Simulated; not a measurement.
All-electron atom: Es3+ in [Rn] 5f10. Method: Dirac Kohn-Sham, PBEsol, spin-unpolarised, spherical densities, point nucleus; open shells are shared between the two j in proportion to 2j + 1; computed with a radial shooting solver on a logarithmic mesh with Libxc functionals.

Spin-orbit splittings of the eigenvalues, e(l+1/2) - e(l-1/2), with zeta = 2 splitting/(2l+1) and mean radii in bohr:

shell	occ.	splitting (eV)	zeta (eV)	<r> j=l-1/2	<r> j=l+1/2
2p	6	5555	3703	0.04024	0.05149
3p	6	1305	869.7	0.1229	0.1430
3d	10	252.2	100.9	0.1227	0.1285
4p	6	352.6	235.1	0.2808	0.3194
4d	10	62.84	25.14	0.3133	0.3244
4f	14	17.34	4.955	0.3076	0.3129
5p	6	90.78	60.52	0.5959	0.6770
5d	10	13.46	5.386	0.7415	0.7692
5f	10	1.909	0.5455	1.078	1.110
6p	6	14.82	9.880	1.398	1.641

Time and hardware: the calculation behind this took 0.39 s on one thread (processor not recorded).
